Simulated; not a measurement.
As2+, 31 electrons, occupied as [Ar] 3d10 4s2 4p1.

All-electron calculation, Dirac Kohn-Sham, BLYP, spin-unpolarised, spherical densities, point nucleus; open shells fill j = l - 1/2 first. Program: a radial shooting solver on a logarithmic mesh with Libxc functionals.

Energy parts (eV):
| part | energy |
|---|---|
| total | -61507.644 |
| kinetic | 62900.436 |
| electron-nucleus | -147812.320 |
| Hartree | 25678.031 |
| exchange-correlation | -2273.791 |

Orbitals (lengths in bohr, moments of r in powers of bohr):
| orbital | occ. | eigenvalue (eV) | <r^4> | <r> | small-component weight |
|---|---|---|---|---|---|
| 1s1/2 | 2 | -11740.34 | 0.00001998 | 0.04549 | 1.43e-02 |
| 2s1/2 | 2 | -1507.704 | 0.004068 | 0.2025 | 2.78e-03 |
| 2p1/2 | 2 | -1349.602 | 0.002835 | 0.1746 | 2.78e-03 |
| 2p3/2 | 4 | -1313.005 | 0.003039 | 0.1783 | 2.72e-03 |
| 3s1/2 | 2 | -211.1491 | 0.2736 | 0.5982 | 6.49e-04 |
| 3p1/2 | 2 | -158.0476 | 0.3298 | 0.6099 | 5.98e-04 |
| 3p3/2 | 4 | -153.0113 | 0.3533 | 0.6205 | 5.82e-04 |
| 3d3/2 | 4 | -62.1403 | 0.7534 | 0.6730 | 4.57e-04 |
| 3d5/2 | 6 | -61.4080 | 0.7748 | 0.6777 | 4.52e-04 |
| 4s1/2 | 2 | -33.3794 | 21.57 | 1.807 | 9.41e-05 |
| 4p1/2 | 1 | -22.8765 | 43.88 | 2.131 | 6.85e-05 |
| 4p3/2 | 0 | -22.4733 | 46.37 | 2.162 | 6.69e-05 |

The highest occupied level is 4p1/2 at -22.876 eV. The density falls to 0.001 e/bohr^3 at r = 3.56 bohr. Summed over all electrons, <r^2> = 22.25 bohr^2, which gives a Langevin (diamagnetic) susceptibility term of -17.6 x 10^-6 cm^3/mol.

Timing: the calculation behind this took 0.15 s of wall time on one thread (processor not recorded).
